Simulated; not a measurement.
Trial structure: C3H4O (intended: SMILES C#CCO), all coordinates scaled by 1.40.

```xyz
8

C      2.6407    -0.4868    -0.9097
C      1.0281    -0.3343    -0.4355
C     -0.9297    -0.1502     0.1398
O     -1.1575     1.5219     1.1331
H      4.0564    -0.6206    -1.3261
H     -1.8305    -0.1448    -1.1295
H     -1.3076    -1.3624     1.0400
H     -2.4998     1.5774     1.4878
```
Charge 0, spin multiplicity 1.

Level of theory: PBE0-D3(BJ)/def2-TZVP, restricted.

After 15 energy evaluations the energy has fallen by 406.3 kcal/mol and the intended bonds are there. Against the start: Newly counted as bonds: C1–H5 (1.48 → 1.06 Å), C2–C3 (2.05 → 1.45 Å), C3–O4 (1.96 → 1.41 Å), C3–H6 (1.56 → 1.10 Å), C3–H7 (1.56 → 1.10 Å), O4–H8 (1.39 → 0.96 Å). The end point (Cs): minimum.

Final geometry:
```xyz
8

C      1.8726    -0.3480    -0.6467
C      0.7308    -0.2248    -0.3024
C     -0.6600    -0.1049     0.1002
O     -0.8481     1.0960     0.8195
H      2.8882    -0.4490    -0.9482
H     -1.2869    -0.1330    -0.8022
H     -0.9226    -0.9813     0.7093
H     -1.7740     1.1453     1.0703
```

Another start of this set ends 3.52 kcal/mol lower at this level (CC#CO; C1). Bonds are judged by distance (1.2 times the sum of covalent radii, 1.32 for bridging hydrogen, 1.5 where pieces are held stiffly; atoms across a flat four-ring of two O, N, S or halogen bridges, and doubly bridged s-block atoms, are not joined).
